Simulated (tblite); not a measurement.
Species: C3H7ClO3Si.
Cartesian coordinates in Å at the GFN2-xTB level; atoms count from 1:
```
atom  x, y, z in Å
C1     2.236   -0.957   -0.156
O2     0.839   -0.777   -0.228
Si3   -0.076    0.461    0.262
Cl4    0.089    0.686    2.265
C5     0.399    2.094   -0.626
O6     1.548    2.395   -0.833
O7    -1.593    0.221   -0.206
C8    -2.520   -0.774    0.157
H9     2.558   -1.011    0.886
H10    2.468   -1.893   -0.663
H11    2.751   -0.131   -0.647
H12   -0.409    2.769   -0.968
H13   -2.175   -1.753   -0.177
H14   -3.465   -0.531   -0.327
H15   -2.655   -0.792    1.240
```

Computed values, GFN2-xTB/tblite, gas phase, harmonic and unscaled. Against measured fundamentals such values can be off by several per cent, at times by over 20. One conformer, not necessarily the lowest.

Harmonic wavenumbers (cm⁻¹): 49.7, 62.8, 68.5, 95.6, 100.7, 105.3, 112.1, 128.0, 208.5, 227.6, 280.3, 300.6, 417.8, 479.1, 678.3, 750.0, 785.6, 827.0, 1121.0, 1127.5, 1128.7, 1131.6, 1150.5, 1157.9, 1356.2, 1403.0, 1408.2, 1465.5, 1467.6, 1472.7, 1474.1, 1752.9, 2747.1, 2974.1, 2975.4, 2987.1, 2989.2, 3004.6, 3006.9.

A = 1509, B = 1089, C = 1069 MHz; mass 153.985 u (most abundant isotopes); point group C1, symmetry number 1.

**Question.** Zero-point energy?

**Answer.** Half the sum of the wavenumbers: 22490 cm⁻¹ = 64.30 kcal/mol.

**Question.** Entropy at 200 K, 1 bar (ideal gas, RRHO, classical rotation)?

**Answer.** Translation 39.05, rotation 28.40, vibration 28.99: S = 96.4 cal/(mol K).

**Question.** And Cp and H(200 K) − H(0)?

**Answer.** Cp = 32.41 cal/(mol K), of which vibrations give 24.46 (their classical limit is 39 R = 77.5); H(200 K) − H(0) = 4.57 kcal/mol without the zero-point energy, 2.98 from vibrations.

**Question.** How do the functions run with temperature in this model?

**Answer.** 
| T (K) | S (cal/(mol K)) | Cp (cal/(mol K)) | H − H(0) (kcal/mol) | G − H(0) (kcal/mol) | ln q(vib) |
| --- | --- | --- | --- | --- | --- |
| 50 | 61.9 | 17.7 | 0.59 | -2.51 | 0.85 |
| 100 | 76.6 | 24.9 | 1.67 | -5.99 | 2.98 |
| 298.15 | 110.5 | 38.4 | 8.05 | -24.90 | 10.49 |
| 373.15 | 119.6 | 43.0 | 11.10 | -33.54 | 12.79 |
| 500 | 133.2 | 49.9 | 17.00 | -49.59 | 16.30 |
| 750 | 155.5 | 60.2 | 30.86 | -85.78 | 22.33 |
| 1000 | 173.8 | 67.1 | 46.83 | -127.02 | 27.54 |

q(vib) and H(0) count from the zero-point level.

**Question.** Blend soft modes into free rotors: weight 1/[1 + (100 cm⁻¹/ν̃)⁴] for the oscillator and the rest for a rotor with moment μB/(μ + B), μ = h/(8π²ν), B = 10⁻⁴⁴ kg m². What vibrational entropy results?

**Answer.** 26.78 cal/(mol K) in place of 28.99, which changes −T·S at 200 K by +0.44 kcal/mol.

Hindered rotation and anharmonicity are outside this model. Other conformers, if any are populated, would add a mixing term that is left out. The structure is chiral; the term R ln 2 for an equal mix with its mirror image is left out.

Run time: the GFN2-xTB harmonic vibrations run behind this (15 atoms in its input) took 0.96 s (wall time) on one thread of Arm Neoverse N1, with a peak memory of 0.18 GiB. The host was shared with other jobs, which can slow a run.
